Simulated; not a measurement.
Reaction (ligand exchange at the Si–C bond): `N#COC(F)[SiH3]` + `[OH][Mg][O][SiH3]` → `[SiH3][O][Mg][O][SiH3]` + `N#COCF`

Gas-phase electronic energies from the program, PBE0-D4/def2-TZVP geometries. CBS: MP2 limit from def2 TZ/QZ plus the TZ coupled-cluster correction, frozen cores. This one scheme is used for every species. Functionals use def2-TZVPP. B3LYP here is the variant with VWN-RPA as its local correlation; programs differ in this. For Mg outer-core shells are correlated without core-valence functions, which leaves a few kJ/mol of doubt a bond. Each species was taken in one conformer, which may not be the lowest.

`N#COC(F)[SiH3]`:

Cartesian coordinates in Å:
```
N 1.105 -3.222 0.471
C 1.006 -2.076 0.391
O 0.924 -0.790 0.338
C -0.230 -0.266 -0.332
F -0.046 -0.412 -1.676
Si -0.382 1.589 0.135
H -1.096 -0.875 -0.052
H 0.880 2.261 -0.246
H -1.537 2.123 -0.624
H -0.625 1.667 1.595
```

`[OH][Mg][O][SiH3]`:

```xyz
8

O     2.905    1.318   -0.954
Mg    1.369    0.620   -0.471
O    -0.182   -0.081    0.081
Si   -1.579   -0.712    0.575
H     3.642    1.633   -1.458
H    -2.743    0.013   -0.013
H    -1.699   -2.147    0.179
H    -1.713   -0.645    2.061
```

`[SiH3][O][Mg][O][SiH3]`:

```xyz
11

Si    0.799    3.146    1.001
O     0.415    1.655    0.520
Mg   -0.005    0.003   -0.007
O    -0.425   -1.648   -0.532
Si   -0.798   -3.147   -0.999
H     0.115    4.176    0.165
H     0.398    3.376    2.420
H     2.268    3.384    0.900
H    -1.759   -3.133   -2.140
H     0.417   -3.893   -1.439
H    -1.425   -3.919    0.113
```

`N#COCF`:

Cartesian coordinates in Å:
```
N -1.478 1.433 -1.418
C -0.740 0.603 -1.106
O 0.096 -0.331 -0.806
C 0.506 -0.381 0.552
F -0.484 -0.904 1.305
H 1.367 -1.046 0.563
H 0.732 0.626 0.910
```

| level | ΔE (eV) |
| --- | --- |
| PBE-D4 | -1.38 |
| PBE0-D4 | -1.48 |
| B3LYP-D4 | -1.52 |
| B3LYP | -1.55 |

Problem. What does CCSD(T)/CBS give? (Estimate.)

Solution. Computed: -1.59 eV. The listed levels differ from it by 0.21, 0.11, 0.07, 0.04 eV.

Largest T1 diagnostic among the species: 0.014.

From PBE to PBE0 (25 % exact exchange), in def2-TZVPP and without D4, ΔE moves by −0.10 eV. In def2-TZVPP, CCSD(T) changes the Hartree–Fock value by +0.23 eV (the triples alone add +0.03 eV) and MP2 changes it by +0.20 eV.

CCSD(T)/CBS has its own doubt, a few kJ/mol and more with outer-core shells, so smaller differences from it don't rank the levels.

Wall-clock times of runs on species here (7 to 11 atoms): PBE-D4/def2-TZVPP single point (4 runs), 1.4 to 2.7 s each on 2 to 4 threads; PBE0-D4/def2-TZVPP single point (4 runs), 1.6 to 3.4 s each on 2 to 4 threads; B3LYP-D4/def2-TZVPP single point (4 runs), 2.3 to 6 s each on 2 to 4 threads; PBE0-D4/def2-TZVP relaxation (4 runs), 12 to 33 s each on 2 to 4 threads; PBE0-D4/def2-TZVP vibrational analysis (2 runs), 53 s to 2 min each on 4 threads; CCSD(T)/def2-TZVPP single point (4 runs), 11 s to 4 min each on 2 to 4 threads, plus one NVIDIA H100 GPU for one of the runs. They ran on various AMD EPYC and Arm Neoverse processors. The hosts and some GPUs were shared with other jobs. The program was a development build.
